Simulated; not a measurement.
Two structures, one formula

The two ends of one reaction step of C$_{2}$H$_{9}$AlO, singlet (PBE0-D4/def2-TZVP).

A:

```xyz
13
angstrom
Al -0.9986 0.1417 0.9972
O 0.1880 1.3052 0.6797
C 0.3731 2.2083 -0.3692
H -0.8465 -0.6676 2.3420
H -2.2516 0.0560 0.0278
H 0.9711 -1.1520 -0.1156
C 0.4449 -2.0858 -0.3314
H 1.2828 1.9622 -0.9289
H 0.4888 3.2236 0.0248
H -0.4672 2.2136 -1.0762
H 0.5897 -2.7837 0.4911
H -0.6259 -1.9208 -0.4880
H 0.8515 -2.5006 -1.2534
```

B:

Al1  (-0.852, -0.474, 0.406)
O2  (0.686, 0.668, -0.165)
C3  (0.512, 2.092, -0.149)
H4  (-0.978, 0.069, 1.908)
H5  (-1.953, 0.074, -0.632)
H6  (1.063, 0.383, -1.004)
C7  (-0.077, -2.249, 0.054)
H8  (1.475, 2.579, -0.302)
H9  (0.127, 2.337, 0.839)
H10  (-0.208, 2.399, -0.909)
H11  (0.815, -2.445, 0.658)
H12  (-0.800, -3.036, 0.296)
H13  (0.191, -2.398, -0.998)
(Å)

Program: an electronic-structure code. Basis: def2-TZVPP. Cores are frozen in the correlated methods. B3LYP uses VWN-RPA correlation.

(1) Which structure is lower at CCSD(T), and by how much? (Judge from chemistry; the value comes from the calculation.)

T1 diagnostic: at most 0.012.

Answers

(1) Computed: A, by 13.89 kcal/mol (electronic energy, against the other). By their contacts, A is a complex of CH₅AlO ([CH3][O][AlH2]) + CH₄ and B is C₂H₉AlO ([CH3][OH][AlH2][CH3]).

All methods give the same order:

| method | E(B) − E(A) (kcal/mol) |
| --- | --- |
| SPW92 | 11.17 |
| PBE-D4 | 14.25 |
| BLYP-D4 | 17.11 |
| r2SCAN-D4 | 14.12 |
| B97M-V | 14.57 |
| PBE0-D4 | 13.18 |
| B3LYP-D4 | 16.01 |
| r2SCAN0-D4 | 13.39 |
| BHLYP-D4 | 15.17 |
| CAM-B3LYP-D4 | 15.19 |
| wB97X-V | 13.98 |
| wB97M-V | 13.85 |
| B2PLYP | 15.83 |
| PBE-QIDH | 13.19 |
| RPA on PBE | 14.20 |
| HF | 16.41 |
| MP2 | 14.54 |
| CCSD | 14.13 |
| CCSD(T) | 13.89 |

Labels in which every atom is bracketed show which atoms are joined, not bond orders.

For scale, one of the runs: CCSD(T)/def2-TZVPP, 261 basis functions, launched by `dft run in.yaml --threads 4 --pin off --events-out ev --progress --plain --max-ram 9574MiB`. Time: 3.3 min of wall clock on 4 CPU threads of an Arm Neoverse N1; the host was shared. Peak host memory: 6.1 GiB.
